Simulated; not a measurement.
Isomers of C2H4AlClO, relaxed with PBE0-D4/def2-TZVP; electronic energies, one conformer each and not always the lowest. Functionals use def2-TZVPP; CBS adds triple-zeta CCSD(T) − MP2 to the MP2 limit of def2-TZVPP and def2-QZVPP.

Task: Order them by energy at frozen-core CCSD(T)/CBS, lowest first. (Best estimate.)
A. `O/[C]([AlH2])=C\Cl`
B. `O[CH]1[CH2][Al]1[Cl]`
C. `[Cl][Al]1[CH2]C[O]1`

Result: C (0.0 kJ/mol), B (272.4 kJ/mol), A (358.3 kJ/mol).

Task: How do PBE0-D4, ωB97M-V, MP2/CBS(def2), r2SCAN-D4 place them (kJ/mol, against `[Cl][Al]1[CH2]C[O]1`)? (Estimate.)

Result: the program gave:
| isomer | PBE0-D4 | ωB97M-V | MP2/CBS(def2) | r2SCAN-D4 |
| --- | --- | --- | --- | --- |
| `O/[C]([AlH2])=C\Cl` | 354.7 | 358.9 | 371.8 | 358.7 |
| `O[CH]1[CH2][Al]1[Cl]` | 266.2 | 273.7 | 277.4 | 271.4 |

Wall-clock times of runs on species here: CCSD(T)/def2-TZVPP single point (3 runs), 78 to 95 s each. They ran on 4 threads of Arm Neoverse V1 or Arm Neoverse V2. Shared hosts; development build.
